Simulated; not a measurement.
All-electron atom: Ar II in [Ne] 3s2 3p5 (the NIST ground configuration).

Calculated with a radial shooting solver on a logarithmic mesh with Libxc functionals: non-relativistic Kohn-Sham, PBE, spin-unpolarised, spherical densities, point nucleus.

Energy parts (eV):
part                      energy
total                 -14333.745
kinetic                14317.825
electron-nucleus      -33898.534
Hartree                 6070.887
exchange-correlation    -823.924

Orbitals (lengths in bohr, moments of r in powers of bohr):
orbital,occ.,eigenvalue (eV),<1/r>,<r^2>,<r>
1s,2,-3120.766,17.55,0.009983,0.08620
2s,2,-308.6166,3.525,0.2055,0.4162
2p,6,-243.6929,3.444,0.1768,0.3772
3s,2,-36.4538,1.008,2.184,1.374
3p,5,-22.1317,0.8768,2.858,1.554

The highest occupied level is 3p at -22.132 eV. The electron density at the nucleus is 3848 e/bohr^3. Summed over all electrons, <r^2> = 20.15 bohr^2, which gives a Langevin (diamagnetic) susceptibility term of -16 x 10^-6 cm^3/mol.

Timing: the run behind this took 0.08 s of wall time on one thread (processor not recorded).
